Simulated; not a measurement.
C4H5B, SMILES `B1C=CC=C1` (lower singlet) (charge 0, multiplicity 1). This singlet lies 1.06 eV below the relaxed triplet at the level frozen-core CCSD(T)/cc-pVTZ // B3LYP-D3(BJ)/def2-TZVP.

Cartesian coordinates (Å):
```xyz
10

B      0.3583     1.2327     0.1321
C      1.2915    -0.0350     0.0027
C      0.4723    -1.0876    -0.1126
C     -0.9827    -0.6687    -0.0756
C     -1.1108     0.6566     0.0639
H      0.6884     2.3688     0.2537
H      2.3692    -0.1127    -0.0001
H      0.7646    -2.1261    -0.2209
H     -1.7869    -1.3916    -0.1560
H     -2.0638     1.1636     0.1128
```
Charge 0, spin multiplicity 1.

The restricted HF start is unstable towards unrestricted orbitals.

Problem. Give the natural occupations of the active orbitals, the CASSCF energy and the corrected energy for frozen-core fic-MRCISD+Q@CASSCF(2e,2o)/cc-pVTZ // B3LYP-D3(BJ)/def2-TZVP.

Solution. 
```
Quantity                       Result
-----------------------  ------------
natural occupations        1.90, 0.10
CASSCF energy            -179.0950 Ha
corrected energy         -179.8197 Ha
weight of the reference         0.849
```
